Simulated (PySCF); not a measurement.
## ³¹P chemical shifts

[PySCF 2.14: PBE0/pcSseg-1 with gauge-including orbitals; geometry: GFN2-xTB; a single conformation; relativity neglected; gas phase; one averaged value for each set of equivalent atoms]

Shieldings were converted by a linear fit to measured shifts: ³¹P: δ = 270.09 − 0.828σ (rms 18.1 ppm, 64 shifts vs H3PO4, solution or neat liquid). Occasional misses reach two or three times the rms, and more in compound classes unlike the fitted ones.

Task: Give the ³¹P shifts of `C[P@](=O)(CCP)CCC#N`, `C=C[C@H](C#N)CN[SiH2]P`, `N#C[C@H]1CCN([SiH2]P)C1`.

Result: 
```json
{"compound": "[CH3:1][P@:2](=[O:3])([CH2:4][CH2:5][PH2:6])[CH2:7][CH2:8][C:9]#[N:10]", "environment": "P2: phosphorus bonded to 3 C, O", "δ (ppm)": "17.7"}
{"compound": "[CH3:1][P@:2](=[O:3])([CH2:4][CH2:5][PH2:6])[CH2:7][CH2:8][C:9]#[N:10]", "environment": "P6: phosphorus bonded to C, 2 H", "δ (ppm)": "-140.2"}
{"compound": "C=C[C@H](C#N)CN[SiH2]P", "environment": "phosphorus bonded to Si, 2 H", "δ (ppm)": "-251.1"}
{"compound": "N#C[C@H]1CCN([SiH2]P)C1", "environment": "phosphorus bonded to Si, 2 H", "δ (ppm)": "-231.4"}
```

Task: Match the shifts 246.5, 197.6, 94.7, -27.5, -242.4 ppm to `C[C@@H]1[C@H](C#N)CN[Si@H]1P`, `Cc1ccc(Cl)c(C)p1`, `FC1CP(C(F)(F)F)C1`, `C[SiH](C)n1cpcn1`, `F/C([SiH3])=P/CCC(F)(F)F`.

Result: 246.5: F/C([SiH3])=P/CCC(F)(F)F (phosphorus bonded to 2 C); 197.6: Cc1ccc(Cl)c(C)p1 (phosphorus bonded to 2 C, in a 6-membered ring); 94.7: C[SiH](C)n1cpcn1 (phosphorus bonded to 2 C, in a 5-membered ring); -27.5: FC1CP(C(F)(F)F)C1 (phosphorus bonded to 3 C, in a 4-membered ring); -242.4: C[C@@H]1[C@H](C#N)CN[Si@H]1P (phosphorus bonded to Si, 2 H).

Cost: 8 timed runs behind this (PBE0/pcSseg-1 NMR shielding; inputs of 14 to 23 atoms) needed 29 s to 2.8 min of wall time each (median 93 s), on one thread of Arm Neoverse N1 or Intel Xeon Platinum 8488C (where recorded). Some hosts were shared with other jobs, which can slow a run.
